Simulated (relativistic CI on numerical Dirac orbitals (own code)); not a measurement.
**Level scheme of Og82+**

Calculated at this level of theory: Dirac-Coulomb-Breit CI, separate exchange-only KLI orbitals for each configuration, QED by a radiative potential, unscaled Slater integrals (own radial code, finite nucleus).

Configuration list (outside the closed core [Ar] 3d10): 4s²4p⁶, 4s²4p⁵4d, 4s²4p⁵4f, 4s4p⁶4d, 4s4p⁶4f, 4s²4p⁵5s, 4s²4p⁵5p, 4p⁶4d4f, 4s²4p⁵5d, 4s4p⁶5s, 4s²4p⁵5f, 4s²4p⁵5g, 4s4p⁶5p, 4s²4p⁵6s, 4s4p⁶5d, 4p⁶4f5s, 4s²4p⁵6p, 4s4p⁶5f, 4s²4p⁵6d, 4s4p⁶5g, 4s²4p⁵6f, 4p⁶4d², 4p⁵4d³, 4p⁵4d²4f, 4p⁵4d²5s, 4p⁵4d²5p, 4p⁶4f², 4p⁵4d4f², 4p⁵4f³, 4p⁵4f²5s, 4p⁵4f²5p, 4p⁶4d5s, 4p⁵4d4f5s, 4p⁵4d5s², 4p⁵4d5s5p. Double excitations out of closed p, d and f shells are left out; levels of such configurations are missing from the list, as are those of other unlisted configurations, and high levels can miss mixing partners. These lack a partner that the ground configuration has and come out too high: 4s²4p⁵5d, 4s²4p⁵5f, 4s²4p⁵5g, 4s²4p⁵6s, 4s²4p⁵6p.

```csv
No.,Configuration,Term,J,E (eV),%,Landé g,jj configuration (%)
1,4s²4p⁶,¹S,0,0.00,100,,closed (100)
2,4s²4p⁵4d,³P°,0,317.03,100,,4p3/2^3 4d3/2 (100)
3,4s²4p⁵4d,³P°,1,329.52,60,1.100,4p3/2^3 4d3/2 (99)
4,4s²4p⁵4d,³F°,3,331.24,54,1.051,4p3/2^3 4d3/2 (100)
5,4s²4p⁵4d,³D°,2,334.38,53,1.053,4p3/2^3 4d3/2 (100)
6,4s²4p⁵4d,³F°,4,537.85,100,1.234,4p3/2^3 4d5/2 (100)
7,4s²4p⁵4d,¹D°,2,542.88,47,1.194,4p3/2^3 4d5/2 (100)
8,4s²4p⁵4d,³D°,3,552.88,71,1.222,4p3/2^3 4d5/2 (100)
9,4s²4p⁵4d,¹P°,1,587.09,60,1.033,4p3/2^3 4d5/2 (99)
10,4s²4p⁵4f,³D,1,912.16,100,0.486,4p3/2^3 4f5/2 (100)
11,4s²4p⁵4f,³G,4,921.56,54,1.021,4p3/2^3 4f5/2 (100)
12,4s²4p⁵4f,³D,2,923.89,50,0.916,4p3/2^3 4f5/2 (98)
13,4s²4p⁵4f,³F,3,928.44,50,0.983,4p3/2^3 4f5/2 (100)
14,4s²4p⁵4f,³G,5,986.66,100,1.185,4p3/2^3 4f7/2 (100)
15,4s²4p⁵4f,¹F,3,993.40,44,1.127,4p3/2^3 4f7/2 (100)
16,4s²4p⁵4f,³F,4,999.98,71,1.165,4p3/2^3 4f7/2 (100)
17,4s²4p⁵4f,¹D,2,1000.19,62,1.002,4p3/2^3 4f7/2 (98)
18,4s²4p⁵4d,³F°,2,1612.91,74,0.748,4p1/2 4p3/2^4 4d3/2 (100)
19,4s²4p⁵4d,³D°,1,1648.15,48,0.821,4p1/2 4p3/2^4 4d3/2 (100)
20,4s²4p⁵4d,³P°,2,1828.69,47,1.273,4p1/2 4p3/2^4 4d5/2 (100)
21,4s²4p⁵4d,³F°,3,1833.27,44,1.094,4p1/2 4p3/2^4 4d5/2 (100)
22,4s4p⁶4d,³D,1,1870.26,100,0.484,4s 4d3/2 (100)
23,4s4p⁶4d,³D,2,1877.85,65,1.089,4s 4d3/2 (100)
24,4s4p⁶4d,³D,3,2081.92,99,1.315,4s 4d5/2 (99)
25,4s4p⁶4d,¹D,2,2097.47,65,1.044,4s 4d5/2 (99)
26,4s²4p⁵5s,³P°,2,2129.20,100,1.484,4p3/2^3 5s (100)
27,4s²4p⁵5s,¹P°,1,2134.20,66,1.150,4p3/2^3 5s (100)
28,4s²4p⁵4f,³G,3,2205.34,73,0.809,4p1/2 4p3/2^4 4f5/2 (100)
29,4s²4p⁵4f,³F,2,2219.83,44,0.877,4p1/2 4p3/2^4 4f5/2 (99)
30,4s²4p⁵5p,³P,1,2245.57,50,1.489,4p3/2^3 5p1/2 (100)
31,4s²4p⁵5p,³D,2,2247.55,50,1.149,4p3/2^3 5p1/2 (100)
32,4s²4p⁵4f,³D,3,2277.80,53,1.190,4p1/2 4p3/2^4 4f7/2 (99)
33,4s²4p⁵4f,³G,4,2279.01,41,1.068,4p1/2 4p3/2^4 4f7/2 (100)
34,4s4p⁶4f,³F°,2,2461.83,100,0.653,4s 4f5/2 (100)
35,4s4p⁶4f,³F°,3,2466.16,65,1.038,4s 4f5/2 (99)
36,4s4p⁶4f,³F°,4,2530.94,100,1.235,4s 4f7/2 (100)
37,4s4p⁶4f,¹F°,3,2539.13,65,1.016,4s 4f7/2 (99)
38,4s²4p⁵5p,¹P,1,2832.35,55,1.317,4p3/2^3 5p3/2 (100)
39,4s²4p⁵5p,³D,3,2832.38,100,1.320,4p3/2^3 5p3/2 (100)
40,4s²4p⁵5p,³P,2,2838.66,67,1.321,4p3/2^3 5p3/2 (100)
41,4s²4p⁵5p,¹S,0,2855.25,65,,4p3/2^3 5p3/2 (100)
42,4s²4p⁵5d,³P°,0,2998.82,100,,4p3/2^3 5d3/2 (100)
43,4s²4p⁵5d,³P°,1,3004.11,57,1.078,4p3/2^3 5d3/2 (100)
44,4s²4p⁵5d,³F°,3,3004.75,53,1.052,4p3/2^3 5d3/2 (100)
45,4s²4p⁵5d,³D°,2,3008.71,54,1.058,4p3/2^3 5d3/2 (100)
46,4s²4p⁵5d,³F°,4,3105.61,100,1.238,4p3/2^3 5d5/2 (100)
47,4s²4p⁵5d,¹P°,1,3107.67,61,1.074,4p3/2^3 5d5/2 (100)
48,4s²4p⁵5d,¹D°,2,3108.10,47,1.198,4p3/2^3 5d5/2 (100)
49,4s²4p⁵5d,³D°,3,3111.74,71,1.229,4p3/2^3 5d5/2 (100)
50,4s²4p⁵5f,³D,1,3270.44,100,0.497,4p3/2^3 5f5/2 (100)
51,4s²4p⁵5f,³G,4,3274.63,53,1.022,4p3/2^3 5f5/2 (100)
52,4s²4p⁵5f,³D,2,3276.65,48,0.913,4p3/2^3 5f5/2 (99)
53,4s²4p⁵5f,³F,3,3279.58,51,0.988,4p3/2^3 5f5/2 (100)
54,4s²4p⁵5f,³G,5,3307.92,100,1.189,4p3/2^3 5f7/2 (100)
55,4s²4p⁵5f,¹D,2,3309.91,61,1.019,4p3/2^3 5f7/2 (99)
56,4s²4p⁵5f,¹F,3,3311.74,44,1.131,4p3/2^3 5f7/2 (100)
57,4s²4p⁵5f,³F,4,3314.62,72,1.172,4p3/2^3 5f7/2 (100)
58,4s²4p⁵5s,³P°,0,3420.66,100,,4p1/2 4p3/2^4 5s (100)
59,4s²4p⁵5s,³P°,1,3422.94,66,1.313,4p1/2 4p3/2^4 5s (100)
60,4s²4p⁵5g,³F°,2,3426.48,100,0.663,4p3/2^3 5g7/2 (100)
61,4s²4p⁵5g,³H°,5,3431.37,54,1.012,4p3/2^3 5g7/2 (100)
62,4s²4p⁵5g,³F°,3,3434.18,57,0.934,4p3/2^3 5g7/2 (90)
63,4s²4p⁵5g,³G°,4,3437.47,49,0.972,4p3/2^3 5g7/2 (100)
64,4s²4p⁵5g,³H°,6,3443.71,100,1.157,4p3/2^3 5g9/2 (100)
65,4s²4p⁵5g,¹G°,4,3450.02,44,1.094,4p3/2^3 5g9/2 (100)
66,4s²4p⁵5g,¹F°,3,3451.98,66,0.970,4p3/2^3 5g9/2 (90)
67,4s²4p⁵5g,³G°,5,3453.65,71,1.134,4p3/2^3 5g9/2 (100)
68,4s²4p⁵5p,³D,1,3536.82,74,0.647,4p1/2 4p3/2^4 5p1/2 (100)
69,4s²4p⁵5p,³P,0,3554.32,65,,4p1/2 4p3/2^4 5p1/2 (100)
70,4s4p⁶5s,³S,1,3676.00,100,1.979,4s 5s (100)
```

Energies count from the lowest computed level; ° marks odd parity. Filled j subshells are mostly left out of the jj labels.

The mean weight of the leading LS term, summed over parents, in these 70 levels is 69 %, and that of the leading jj configuration (from the same eigenvectors) 99 %, so jj coupling describes them better and the LS labels are nominal.

At this charge energies of transitions that change n are usually good to better than 1 %, and those within a shell (Δn = 0) to a few per cent.

LS names give the leading component of a level, which can be under half, so a name can repeat, a term be missing and a line seem to break the LS rules.

Cost: the run behind this took 4.1 s of wall time on one thread of AMD EPYC 7R13 (Zen 3). The host was shared, so the time is rough.
